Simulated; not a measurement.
Reactions of C₂HClFGa (`C#[C][Ga]([F])[Cl]`).

Isolated molecules relaxed with PBE0-D4/def2-TZVP; ΔE leaves out vibrations. CBS: MP2 limit from def2 TZ/QZ plus the TZ coupled-cluster correction, frozen cores. This one scheme is used for every species. Functionals use def2-TZVPP. Elements past krypton have def2 core potentials. For Ga, Ge, Se, Sn outer-core shells are correlated without core-valence functions, which leaves a few kJ/mol of doubt a bond. Scalar relativity is left out up to krypton. One conformer a species, not always the lowest.

```
                                                                                                                                               reaction  CCSD(T)/CBS(def2) (eV)
                                                                                `C#[C][Ga]([F])[Cl]` + `[SiH3][SeH]` → `C#C[Se][SiH3]` + `[F][GaH][Cl]`                    0.72
                                                                          `C#[C][Ga]([F])[Cl]` + `[GeH3][SnH3]` → `[F][Ga]([Cl])[GeH3]` + `C#[C][SnH3]`                    0.14
`C#[C][Ga]([F])[Cl]` + `FC(F)(F)C1=CC(C(F)(F)F)=[O+][Al-]([Cl])([Cl])[O]1` → `FC(F)(F)C1=CC(C(F)(F)F)=[O+][Ga-]([F])([Cl])[O]1` + `C#[C][Al]([Cl])[Cl]`                       ?
                                                                                            `C#[C][Ga]([F])[Cl]` + `CCO` → `CC[O][Ga]([F])[Cl]` + `C#C`                   -0.17
                                                                        `C#[C][Ga]([F])[Cl]` + `C[Si](C)(C)C` → `C[Si](C)(C)[CH2][Ga]([F])[Cl]` + `C#C`                    0.07
                                                            `C#[C][Ga]([F])[Cl]` + `[CH3][SnH]([F])[SH]` → `[F][Ga]([SH])[Cl]` + `C#[C][SnH]([CH3])[F]`                       ?
                                                                    `C#[C][Ga]([F])[Cl]` + `CC(C)(C)C[SiH3]` → `C[C](C)(C)[Ga]([F])[Cl]` + `C#CC[SiH3]`                    0.21
                                                                                         `C#[C][Ga]([F])[Cl]` + `CC(O)O` → `C#COC(C)O` + `[F][GaH][Cl]`                    1.31
```

Q: Fill in the missing values. (Estimate.)

A: the program gave: `C#[C][Ga]([F])[Cl]` + `FC(F)(F)C1=CC(C(F)(F)F)=[O+][Al-]([Cl])([Cl])[O]1` → `FC(F)(F)C1=CC(C(F)(F)F)=[O+][Ga-]([F])([Cl])[O]1` + `C#[C][Al]([Cl])[Cl]`: +0.81 eV; `C#[C][Ga]([F])[Cl]` + `[CH3][SnH]([F])[SH]` → `[F][Ga]([SH])[Cl]` + `C#[C][SnH]([CH3])[F]`: -0.05 eV.

Largest T1 diagnostic: 0.015, for `FC(F)(F)C1=CC(C(F)(F)F)=[O+][Ga-]([F])([Cl])[O]1`.

Wall-clock times of runs on species here (4 to 20 atoms): PBE0-D4/def2-TZVPP single point (23 runs), 0.4 to 7 s each on 2 to 11 threads, plus one NVIDIA H100 GPU for 7 of the runs; PBE0-D4/def2-TZVP relaxation (23 runs), 2.4 to 83 s each on 2 to 11 threads, plus one NVIDIA H100 GPU for 7 of the runs; CCSD(T)/def2-TZVPP single point (23 runs), 1.1 s to 4.5 min each on 2 to 11 threads, plus one NVIDIA H100 GPU for 9 of the runs; PBE0-D4/def2-TZVP vibrational analysis (18 runs), 6 s to 6.3 min each on 2 to 4 threads, plus one NVIDIA H100 GPU for 2 of the runs. They ran on various AMD EPYC and Arm Neoverse processors (where recorded). Some hosts and some GPUs were shared with other jobs. The program was a development build.
